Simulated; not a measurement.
`[CH3][Al]([GaH2])[Br]` + NH₃ → `[CH3][Al]([NH2])[Br]` + `[GaH3]`  (cleavage of the Al–Ga bond)

Computed with an electronic-structure code on PBE0-D4/def2-TZVP structures; ΔE is electronic, products minus reactants. CCSD(T)/CBS adds triple-zeta CCSD(T) − MP2 to the extrapolated MP2 energy (def2 sets, frozen cores). This one scheme is used for every species. DFT in def2-TZVPP. For Br, Ga outer-core shells are correlated without core-valence functions, which leaves a few kJ/mol of doubt a bond. Scalar relativity is left out up to krypton. Each species was taken in one conformer, which may not be the lowest.

| species | BLYP-D4 energy (Eh) |
| --- | --- |
| `[CH3][Al]([GaH2])[Br]` | -4782.72075 |
| NH₃ | -56.56219 |
| `[CH3][Al]([NH2])[Br]` | -2912.62188 |
| `[GaH3]` | -1926.68598 |

(1) Work out ΔE.

(2) What do rigid-rotor, harmonic-oscillator terms from PBE0-D4/def2-TZVP frequencies (298.15 K, 1 bar) make of the CCSD(T)/CBS value? (Best estimate.)

Largest T1 diagnostic among the species: 0.013.

Answers

(1) ΔE = (-2912.62188) + (-1926.68598) − (-4782.72075) − (-56.56219) = -0.02492 Eh = -15.6 kcal/mol. CCSD(T)/CBS gives -15.9 kcal/mol.

(2) The program gave: ΔZPE = -2.0 kcal/mol, ΔH = -18.5 kcal/mol, ΔS = -21 J/(mol·K), ΔG = -17.1 kcal/mol. Modes under 50 cm⁻¹ make the entropy rough.

From BLYP to BHLYP (50 % exact exchange), in def2-TZVPP and without D4, ΔE moves by −2.6 kcal/mol. Leaving LDA and LC-ωPBE aside and taking each functional with its dispersion term where it has one, the values, not all of them listed here, spread over 5.9 kcal/mol, from CAM-B3LYP-D4 to PBE-D4. LDA lies −2.1 kcal/mol from PBE without D4.

Wall-clock times of runs on species here (4 to 9 atoms): BLYP-D4/def2-TZVPP single point (4 runs), 0.46 to 3.3 s each on 2 to 4 threads; PBE0-D4/def2-TZVP vibrational analysis (4 runs), 7.5 to 65 s each on 2 to 4 threads, plus one NVIDIA H100 GPU for one of the runs. The processor was AMD EPYC 7R13 (where recorded). Some hosts and some GPUs were shared, so the times are rough. The program was a development build.
